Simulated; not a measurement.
Reactions of GeH₁₄Si₅ (`[SiH3][SiH2][SiH2][SiH2][GeH2][SiH3]`).

Isolated molecules relaxed with PBE0-D4/def2-TZVP; ΔE leaves out vibrations. CCSD(T)/CBS adds triple-zeta CCSD(T) − MP2 to the extrapolated MP2 energy (def2 sets, frozen cores). This one scheme is used for every species. DFT in def2-TZVPP. B3LYP here is the variant with VWN-RPA as its local correlation; programs differ in this. Open shells (•) are unrestricted, without spin–orbit coupling. For Ge outer-core shells are correlated without core-valence functions, which leaves a few kJ/mol of doubt a bond. Scalar relativity is left out up to krypton. Each species was taken in one conformer, which may not be the lowest.

```csv
reaction,B3LYP-D4 (kJ/mol)
`[SiH3][SiH2][SiH2][SiH2][GeH2][SiH3]` + `[BH2][GeH2][SiH3]` → `B[SiH2][SiH2][SiH3]` + `[SiH3][GeH2][SiH2][GeH2][SiH3]`,-3
`[SiH3][SiH2][SiH2][SiH2][GeH2][SiH3]` + `[SiH3][GeH3]` → `[SiH3][GeH2][SiH2][SiH2][GeH3]` + trisilane,4
`[SiH3][SiH2][SiH2][SiH2][GeH2][SiH3]` + `C=C=[CH][GeH3]` → `[SiH3][GeH2][SiH2][SiH2][GeH3]` + `C=C=C[SiH2][SiH3]`,-20
`[SiH3][SiH2][SiH2][SiH2][GeH2][SiH3]` + H–F → `F[SiH2][GeH2][SiH3]` + trisilane,-101
`[SiH3][SiH2][SiH2][SiH2][GeH2][SiH3]` + H–F → `[F][GeH2][SiH3]` + `[SiH3][SiH2][SiH2][SiH3]`,-20
`[SiH3][SiH2][SiH2][SiH2][GeH2][SiH3]` + `B[SiH2]C` → `B[SiH](C)[SiH3]` + `[SiH3][SiH2][SiH2][SiH2][GeH3]`,15
`[SiH3][SiH2][SiH2][SiH2][GeH2][SiH3]` + silanol → `[SiH3][O][GeH2][SiH3]` + `[SiH3][SiH2][SiH2][SiH3]`,-1
`[SiH3][SiH2][SiH2][SiH2][GeH2][SiH3]` → `[SiH2][GeH2][SiH3]`• + `[SiH2][SiH2][SiH3]`•,314
`[SiH3][SiH2][SiH2][SiH2][GeH2][SiH3]` + H₂ → `[SiH3][SiH2][SiH2][SiH2][GeH3]` + SiH₄,5
`[SiH3][SiH2][SiH2][SiH2][GeH2][SiH3]` → `[SiH3][SiH2][SiH2][GeH2][SiH2][SiH3]`,1
```

Problem. Give the CCSD(T)/CBS values in the same order. (An estimate is asked.)

Solution. The calculation gave: -2, 3, -19, -96, -8, 18, 3, 331, 6, 0 kJ/mol.

Largest T1 diagnostic: 0.015, for `[SiH2][SiH2][SiH3]`•.

Wall-clock times of runs on species here (2 to 20 atoms): PBE0-D4/def2-TZVPP single point (23 runs), 0.05 to 6.5 s each on 2 to 4 threads, plus one NVIDIA H100 GPU for 5 of the runs; PBE0-D4/def2-TZVP vibrational analysis (14 runs), 0.15 s to 3.4 min each on 2 to 4 threads. They ran on various AMD EPYC, Arm Neoverse and Intel Xeon processors (where recorded). Some hosts and some GPUs were shared, and the program was a development build.
